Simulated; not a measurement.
`C[SiH2][SiH2]Cl` + `C[CH2][Zn][F]` → `C[SiH2][SiH](C)Cl` + `[CH3][Zn][F]`  (redistribution)

Program: an electronic-structure code. Geometries: PBE0-D4/def2-TZVP. ΔE: electronic, gas phase. CCSD(T)/CBS adds triple-zeta CCSD(T) − MP2 to the extrapolated MP2 energy (def2 sets, frozen cores). This one scheme is used for every species. Functionals use def2-TZVPP. B3LYP here is the variant with VWN-RPA as its local correlation; programs differ in this. Scalar relativity is left out up to krypton. Each species was taken in one conformer, which may not be the lowest.

```tsv
level	ΔE (kJ/mol)	difference from CCSD(T)/CBS
r2SCAN-D4	-70.2	-2.6
PBE0-D4	-67.8	-0.2
B3LYP-D4	-66.5	1.1
ωB97X-V	-66.2	1.4
ωB97M-V	-69.6	-2.0
PBE	-64.0	3.6
PBE0	-65.5	2.1
B3LYP	-62.9	4.7
HF/def2-TZVPP	-61.2	6.4
SCS-MP2/def2-TZVPP	-64.7	2.9
CCSD/def2-TZVPP	-65.1	2.5
CCSD(T)/def2-TZVPP	-65.9	1.7
MP2/def2-QZVPP	-70.3	-2.7
SCS-MP2/def2-QZVPP	-65.7	1.9
HF/CBS(def2)	-61.5	6.1
CCSD/CBS(def2)	-66.8	0.8
CCSD(T)/CBS	-67.6	0
```

Largest T1 diagnostic among the species: 0.016.

In def2-TZVPP, CCSD(T) changes the Hartree–Fock value by −4.7 kJ/mol (the triples alone add −0.8 kJ/mol) and MP2 by −8.1 kJ/mol. The D4 term adds −3.6 kJ/mol with B3LYP and −2.2 kJ/mol with PBE0; it sums over pairs of atoms, weighted by their polarisabilities, and B3LYP, whose exchange is more repulsive, gets the larger term.

Wall-clock times of runs on species here (6 to 14 atoms): PBE0-D4/def2-TZVPP single point (4 runs), 0.75 to 8.5 s each on 2 to 4 threads, plus one NVIDIA H100 GPU for one of the runs; PBE0-D4/def2-TZVP vibrational analysis (3 runs), 15 s to 7.8 min each on 2 to 4 threads. They ran on various AMD EPYC, Arm Neoverse and Intel Xeon processors (where recorded). Some hosts and some GPUs were shared with other jobs. The program was a development build.
